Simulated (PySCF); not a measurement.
## Removal energies of Ra⁷⁰⁺ from EOM-IP-GCCSD

Reference: closed-shell Ra⁷⁰⁺, [Ar]; one electron is removed. Calculated with PySCF 2.14, two-component X2C-1e with screened spin-orbit coupling, an even-tempered Gaussian basis (17 s from 8.9 bohr⁻², ratio 2.6; 15 p from 12 bohr⁻², ratio 2.6; 5 d from 12 bohr⁻², ratio 2.8; 3 f from 180 bohr⁻², ratio 2.8); frozen [Ne]; the 64 highest virtual spinors dropped; of the others 54 kept and the rest restored at second order. No Breit or QED terms. Binding energies in eV.

```
level  Koopmans  second order  EOM-CCSD
3s1/2    9846.9        9836.0    9819.1
3p1/2    9562.3        9561.5    9561.4
3p3/2    8737.2        8738.6    8739.0
```

One-hole weights below 0.9, a sign of mixing with satellites: 3s1/2 (0.76).

For comparison, the ionisation energy of Ra⁷⁰⁺ is 8730 ± 60 eV (theoretical estimate listed by NIST; NIST Atomic Spectra Database, ionization energies).
